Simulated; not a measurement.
Reactions of `COC(O)[SiH3]`.

Program: an electronic-structure code. Geometries: PBE0-D4/def2-TZVP. ΔE: electronic, gas phase. CCSD(T)/CBS is the MP2 limit (def2-TZVPP, def2-QZVPP) plus CCSD(T) − MP2 in def2-TZVPP, frozen cores. This one scheme is used for every species. DFT in def2-TZVPP. Elements past krypton have def2 core potentials. For Sn outer-core shells are correlated without core-valence functions, which leaves a few kJ/mol of doubt a bond. One conformer a species, not always the lowest.

| reaction | CCSD(T)/CBS(def2) (kcal/mol) |
| --- | --- |
| `COC(O)[SiH3]` + `CCBS` → `CCBSC` + `OC(O)[SiH3]` | -9.8 |
| `COC(O)[SiH3]` → `C[Si](C)(O)O` | ? |
| `COC(O)[SiH3]` + NH₃ → `COC(N)[SiH3]` + H₂O | -2.3 |
| `COC(O)[SiH3]` → `OCOC[SiH3]` | ? |
| `COC(O)[SiH3]` + HCl → `COC(O)Cl` + SiH₄ | 2.3 |
| `COC(O)[SiH3]` → `OCCO[SiH3]` | -33.9 |
| `COC(O)[SiH3]` + `BCCO` → `BCC(O)[SiH3]` + `COCO` | -3.4 |
| `COC(O)[SiH3]` + `[SnH4]` → `O[CH]([SiH3])[SnH3]` + CH₃OH | ? |
| `COC(O)[SiH3]` + `C=C(N)[SiH3]` → `C=C([SiH3])NC` + `OC(O)[SiH3]` | -4.1 |
| `COC(O)[SiH3]` + `CSS` → `CSS[SiH3]` + `COCO` | -22.5 |

Fill in the missing values. (Estimate.)

The program gave: `COC(O)[SiH3]` → `C[Si](C)(O)O`: -113.8 kcal/mol; `COC(O)[SiH3]` → `OCOC[SiH3]`: -3.1 kcal/mol; `COC(O)[SiH3]` + `[SnH4]` → `O[CH]([SiH3])[SnH3]` + CH₃OH: -6.7 kcal/mol.

Largest T1 diagnostic: 0.013, for `[SnH4]`.

Wall times of runs on species here (2 to 14 atoms): PBE0-D4/def2-TZVPP single point (23 runs), 0.2 to 4.7 s each on 2 to 4 threads; CCSD(T)/def2-TZVPP single point (23 runs), 0.25 s to 5.7 min each on 2 to 4 threads, plus one NVIDIA H100 GPU for 2 of the runs. They ran on various AMD EPYC, Arm Neoverse and Intel Xeon processors (where recorded). Some hosts and some GPUs were shared with other jobs. The program was a development build.
